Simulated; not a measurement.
All-electron atom: Zn3+ in [Ar] 3d(3/2: 4, 5/2: 4) 4s1 (not the ground configuration). All-electron calculation, Dirac Kohn-Sham, PBE, spin-unpolarised, spherical densities, finite nucleus; Fermi nuclear charge, rms radius 3.9283 fm. Program: a radial shooting solver on a logarithmic mesh with Libxc functionals.

Unscreened Slater integrals over Kohn-Sham orbitals (cm^-1). Large and small components are both included.

\begin{tabular}{lr}
integral & value \\ \hline
F0(4s1/2,4s1/2) & 101460 \\
F0(4s1/2,3d5/2) & 127550 \\
G2(4s1/2,3d5/2) & 13754 \\
F0(4s1/2,3d3/2) & 127640 \\
G2(4s1/2,3d3/2) & 13615 \\
F0(4s1/2,3p3/2) & 129190 \\
G1(4s1/2,3p3/2) & 9161.2 \\
F0(3d5/2,3d5/2) & 258020 \\
F2(3d5/2,3d5/2) & 121020 \\
F4(3d5/2,3d5/2) & 75611 \\
F0(3d5/2,3d3/2) & 258710 \\
F2(3d5/2,3d3/2) & 121320 \\
G2(3d5/2,3d3/2) & 121170 \\
G4(3d5/2,3d3/2) & 75709 \\
F0(3d5/2,3p3/2) & 268820 \\
F2(3d5/2,3p3/2) & 128020 \\
G1(3d5/2,3p3/2) & 157080 \\
G3(3d5/2,3p3/2) & 96128 \\
F0(3d3/2,3d3/2) & 259400 \\
F2(3d3/2,3d3/2) & 121630 \\
F0(3d3/2,3p3/2) & 269550 \\
F2(3d3/2,3p3/2) & 128320 \\
G1(3d3/2,3p3/2) & 157290 \\
G3(3d3/2,3p3/2) & 96277 \\
F0(3p3/2,3p3/2) & 282700 \\
F2(3p3/2,3p3/2) & 141480 \\
\end{tabular}

Cost: the run behind this took 0.2 s (wall time) on one thread (processor not recorded).
